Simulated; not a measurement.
# Redistribution: CHBrCl2 + C3H7F → CHCl2F + C3H7Br

Species: CHBrCl2 (bromodichloromethane) `ClC(Cl)Br`, singlet; C3H7F (2-fluoropropane) `CC(C)F`, singlet; CHCl2F (dichlorofluoromethane) `FC(Cl)Cl`, singlet; C3H7Br (2-bromopropane) `CC(C)Br`, singlet. The partners trade Br for F; both sit on C, so the bond types are kept.

Shapes, held fixed at every level: PBE0-D4/def2-TZVP. Programs: an electronic-structure code. The zero-point and thermal change to 298 K, harmonic and unscaled (PBE0-D4/def2-TZVP), is +1.0 kJ/mol.

Task: Estimate the reaction enthalpy at 298 K.

Result: From tabulated heats of formation (Active Thermochemical Tables, CRC Handbook of Chemistry and Physics), ΔH(298 K) = -38.9 kJ/mol. Nearest: r2SCAN0-D4/def2-TZVPP (+14.2); farthest: B3LYP-D4/def2-TZVPP (+19.3). 0 of 8 levels lie within 10 kJ/mol. The heats of C3H7Br come from older tables and can be uncertain by 10 kJ/mol or more. The tabulated value of C3H7F is in doubt (older tables, estimates, or at odds with other calculations) and kept here. Relativity is left out for Br. Outer-core shells of Br are correlated in most correlated rows, in sets that cover them unevenly. Core time is wall time times threads, on shared x86 and Arm servers, and rough.

| level | kind | ΔH (kJ/mol) | computed − measured | core time (all species) |
| --- | --- | --- | --- | --- |
| r2SCAN-D4/def2-TZVPP | meta-GGA | -24.3 | +14.6 | 50 s |
| B3LYP-D4/def2-TZVPP | global hybrid | -19.6 | +19.3 | 46 s |
| BHLYP-D4/def2-TZVPP | global hybrid | -20.5 | +18.4 | 31 s |
| PBE0-D4/def2-TZVPP | global hybrid | -22.8 | +16.1 | 29 s |
| r2SCAN0-D4/def2-TZVPP | global hybrid | -24.7 | +14.2 | 52 s |
| wB97X-V/def2-TZVPP | range-separated hybrid | -21.4 | +17.5 | 77 s |
| B2PLYP/def2-TZVPP | double hybrid | -20.3 | +18.6 | 55 s |
| CCSD(T)/def2-TZVPP | coupled cluster or CI | -22.7 | +16.2 | 16 min |

Run times: 36 timed runs behind this (inputs of 5 to 11 atoms) needed 1.8 s to 3.1 min of wall time each (median 4.1 s), on 2 to 4 threads of Arm Neoverse V1 (where recorded). For example: PBE0-D4/def2-TZVPP single point (4 runs), 1.8 to 3 s each; B3LYP-D4/def2-TZVPP single point (4 runs), 2.5 to 4.7 s each; wB97X-V/def2-TZVPP single point (4 runs), 4.9 to 8 s each; PBE0-D4/def2-TZVP vibrational analysis (4 runs), 32 s to 2.5 min each. This isn't a like-for-like benchmark. Some hosts were shared with other jobs. The program was a development build.
